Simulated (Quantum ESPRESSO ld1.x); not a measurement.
The run below uses ld1.x (Quantum ESPRESSO 7.5).

```
 &input
    zed=100.0,
    iswitch=1,
    rel=1,
    lsd=1,
    dft='PW',
    config='[Rn] 5f12 6d1',
    dx=0.01,
    rmax=200,
    prefix='ld1',
    max_out_wfc=37,
    file_charge='ld1.rho',
 /
```

Standard output:

```
     Program LD1 v.7.5 starts

     --------------------------- All-electron run ----------------------------

     scalar relativistic calculation

     atomic number is100.00
     dft =PW   lsd =1 sic =0 latt =0  beta=0.20 tr2=1.0E-14
     Exchange-correlation= PW
                           (   1   4   0   0   0   0   0)
     mesh =1791 r(mesh) = 199.30370 a.u. xmin = -8.00 dx = 0.01000
     1 Ry =  13.60569312 eV, c = 137.03599908

     n l     nl                  e(Ry)          e(Ha)          e(eV)
     1 0     1S 1( 1.00)    -10502.6428     -5251.3214   -142895.7352
     2 0     2S 1( 1.00)     -2029.7215     -1014.8608    -27615.7684
     2 1     2P 1( 3.00)     -1627.6326      -813.8163    -22145.0698
     3 0     3S 1( 1.00)      -525.9190      -262.9595     -7155.4920
     3 1     3P 1( 3.00)      -416.5803      -208.2901     -5667.8637
     4 0     4S 1( 1.00)      -140.4437       -70.2219     -1910.8342
     4 1     4P 1( 3.00)      -104.9090       -52.4545     -1427.3591
     3 2     3D 1( 5.00)      -334.5829      -167.2914     -4552.2323
     5 0     5S 1( 1.00)       -32.6232       -16.3116      -443.8613
     5 1     5P 1( 3.00)       -21.2049       -10.6025      -288.5078
     4 2     4D 1( 5.00)       -73.6961       -36.8481     -1002.6866
     6 0     6S 1( 1.00)        -4.9103        -2.4551       -66.8080
     5 2     5D 1( 5.00)       -10.5099        -5.2549      -142.9944
     4 3     4F 1( 7.00)       -42.1054       -21.0527      -572.8732
     6 1     6P 1( 3.00)        -2.3187        -1.1593       -31.5468
     5 3     5F 1( 7.00)        -0.8539        -0.4270       -11.6179
     6 2     6D 1( 1.00)        -0.4609        -0.2305        -6.2711
     1 0     1S 2( 1.00)    -10502.6429     -5251.3215   -142895.7368
     2 0     2S 2( 1.00)     -2029.7196     -1014.8598    -27615.7420
     2 1     2P 2( 3.00)     -1627.6308      -813.8154    -22145.0446
     3 0     3S 2( 1.00)      -525.8989      -262.9494     -7155.2187
     3 1     3P 2( 3.00)      -416.5591      -208.2796     -5667.5755
     4 0     4S 2( 1.00)      -140.4285       -70.2143     -1910.6272
     4 1     4P 2( 3.00)      -104.8948       -52.4474     -1427.1666
     3 2     3D 2( 5.00)      -334.5653      -167.2827     -4551.9931
     5 0     5S 2( 1.00)       -32.5614       -16.2807      -443.0202
     5 1     5P 2( 3.00)       -21.1295       -10.5647      -287.4814
     4 2     4D 2( 5.00)       -73.6805       -36.8402     -1002.4738
     6 0     6S 2( 1.00)        -4.8306        -2.4153       -65.7242
     5 2     5D 2( 5.00)       -10.4251        -5.2126      -141.8413
     4 3     4F 2( 7.00)       -42.0840       -21.0420      -572.5822
     6 1     6P 2( 3.00)        -2.2501        -1.1250       -30.6141
     5 3     5F 2( 5.00)        -0.7693        -0.3846       -10.4666
     6 2     6D 2( 0.00)        -0.4074        -0.2037        -5.5433

     final scf error:  1.3E-15 reached in  38 iterations

     Etot =  -69433.020314 Ry,  -34716.510157 Ha, -944684.367001 eV
     Total magnetization:    3.00 Bohr mag.

     Ekin =   85303.948401 Ry,   42651.974201 Ha, 1160619.344130 eV
     Encl = -179157.663600 Ry,  -89578.831800 Ha,-2437564.191573 eV
     Eh   =   25489.272718 Ry,   12744.636359 Ha,  346799.222524 eV
     Exc  =   -1068.577834 Ry,    -534.288917 Ha,  -14538.742082 eV

     normalization and overlap integrals

     s(1S/1S) =  1.000000  <r> =   0.0120  <r2> =    0.0002  r(max) =   0.0069
     s(1S/2S) = -0.067246
     s(1S/3S) = -0.029144
     s(1S/4S) = -0.014979
     s(1S/5S) = -0.007820
     s(1S/6S) = -0.003476
     s(2S/2S) =  1.000000  <r> =   0.0502  <r2> =    0.0030  r(max) =   0.0422
     s(2S/3S) = -0.019562
     s(2S/4S) = -0.009546
     s(2S/5S) = -0.004920
     s(2S/6S) = -0.002180
     s(2P/2P) =  1.000000  <r> =   0.0481  <r2> =    0.0028  r(max) =   0.0371
     s(2P/3P) = -0.014278
     s(2P/4P) = -0.006668
     s(2P/5P) = -0.003301
     s(2P/6P) = -0.001246
     s(3S/3S) =  1.000000  <r> =   0.1300  <r2> =    0.0194  r(max) =   0.1206
     s(3S/4S) = -0.007160
     s(3S/5S) = -0.003534
     s(3S/6S) = -0.001551
     s(3P/3P) =  1.000000  <r> =   0.1364  <r2> =    0.0216  r(max) =   0.1255
     s(3P/4P) = -0.005748
     s(3P/5P) = -0.002725
     s(3P/6P) = -0.001019
     s(4S/4S) =  1.000000  <r> =   0.2792  <r2> =    0.0879  r(max) =   0.2658
     s(4S/5S) = -0.002638
     s(4S/6S) = -0.001124
     s(4P/4P) =  1.000000  <r> =   0.3050  <r2> =    0.1056  r(max) =   0.2908
     s(4P/5P) = -0.002089
     s(4P/6P) = -0.000761
     s(3D/3D) =  1.000000  <r> =   0.1247  <r2> =    0.0182  r(max) =   0.1028
     s(3D/4D) = -0.004220
     s(3D/5D) = -0.001789
     s(3D/6D) = -0.000356
     s(5S/5S) =  1.000000  <r> =   0.5657  <r2> =    0.3578  r(max) =   0.5405
     s(5S/6S) = -0.000780
     s(5P/5P) =  1.000000  <r> =   0.6432  <r2> =    0.4644  r(max) =   0.6095
     s(5P/6P) = -0.000519
     s(4D/4D) =  1.000000  <r> =   0.3151  <r2> =    0.1141  r(max) =   0.2908
     s(4D/5D) = -0.001544
     s(4D/6D) = -0.000301
     s(6S/6S) =  1.000000  <r> =   1.2495  <r2> =    1.7475  r(max) =   1.1330
     s(5D/5D) =  1.000000  <r> =   0.7434  <r2> =    0.6277  r(max) =   0.6803
     s(5D/6D) = -0.000200
     s(4F/4F) =  1.000000  <r> =   0.3048  <r2> =    0.1078  r(max) =   0.2503
     s(4F/5F) = -0.000814
     s(6P/6P) =  1.000000  <r> =   1.6093  <r2> =    2.9310  r(max) =   1.3977
     s(5F/5F) =  1.000000  <r> =   1.1194  <r2> =    1.5696  r(max) =   0.8227
     s(6D/6D) =  1.000000  <r> =   3.0626  <r2> =   11.2059  r(max) =   2.2588
     s(1S/1S) =  1.000000  <r> =   0.0120  <r2> =    0.0002  r(max) =   0.0069
     s(1S/2S) = -0.067246
     s(1S/3S) = -0.029144
     s(1S/4S) = -0.014979
     s(1S/5S) = -0.007826
     s(1S/6S) = -0.003468
     s(2S/2S) =  1.000000  <r> =   0.0502  <r2> =    0.0030  r(max) =   0.0422
     s(2S/3S) = -0.019562
     s(2S/4S) = -0.009545
     s(2S/5S) = -0.004924
     s(2S/6S) = -0.002175
     s(2P/2P) =  1.000000  <r> =   0.0481  <r2> =    0.0028  r(max) =   0.0371
     s(2P/3P) = -0.014278
     s(2P/4P) = -0.006668
     s(2P/5P) = -0.003304
     s(2P/6P) = -0.001241
     s(3S/3S) =  1.000000  <r> =   0.1300  <r2> =    0.0194  r(max) =   0.1206
     s(3S/4S) = -0.007159
     s(3S/5S) = -0.003537
     s(3S/6S) = -0.001547
     s(3P/3P) =  1.000000  <r> =   0.1364  <r2> =    0.0216  r(max) =   0.1255
     s(3P/4P) = -0.005748
     s(3P/5P) = -0.002727
     s(3P/6P) = -0.001015
     s(4S/4S) =  1.000000  <r> =   0.2792  <r2> =    0.0879  r(max) =   0.2658
     s(4S/5S) = -0.002640
     s(4S/6S) = -0.001121
     s(4P/4P) =  1.000000  <r> =   0.3050  <r2> =    0.1055  r(max) =   0.2908
     s(4P/5P) = -0.002091
     s(4P/6P) = -0.000758
     s(3D/3D) =  1.000000  <r> =   0.1247  <r2> =    0.0182  r(max) =   0.1028
     s(3D/4D) = -0.004220
     s(3D/5D) = -0.001790
     s(3D/6D) = -0.000347
     s(5S/5S) =  1.000000  <r> =   0.5654  <r2> =    0.3575  r(max) =   0.5405
     s(5S/6S) = -0.000779
     s(5P/5P) =  1.000000  <r> =   0.6428  <r2> =    0.4639  r(max) =   0.6095
     s(5P/6P) = -0.000518
     s(4D/4D) =  1.000000  <r> =   0.3151  <r2> =    0.1141  r(max) =   0.2908
     s(4D/5D) = -0.001546
     s(4D/6D) = -0.000293
     s(6S/6S) =  1.000000  <r> =   1.2512  <r2> =    1.7522  r(max) =   1.1330
     s(5D/5D) =  1.000000  <r> =   0.7430  <r2> =    0.6272  r(max) =   0.6803
     s(5D/6D) = -0.000196
     s(4F/4F) =  1.000000  <r> =   0.3047  <r2> =    0.1078  r(max) =   0.2503
     s(4F/5F) = -0.000812
     s(6P/6P) =  1.000000  <r> =   1.6126  <r2> =    2.9433  r(max) =   1.3977
     s(5F/5F) =  1.000000  <r> =   1.1255  <r2> =    1.5928  r(max) =   0.8227
     s(6D/6D) =  1.000000  <r> =   3.1573  <r2> =   12.0309  r(max) =   2.2815

     ------------------------ End of All-electron run ------------------------
```

Run on one thread of a shared host, so times are rough (Intel(R) Xeon(R) Processor @ 2.60GHz): 1.1 s of CPU time, 1.1 s wall, 38 iterations on 1791 mesh points.
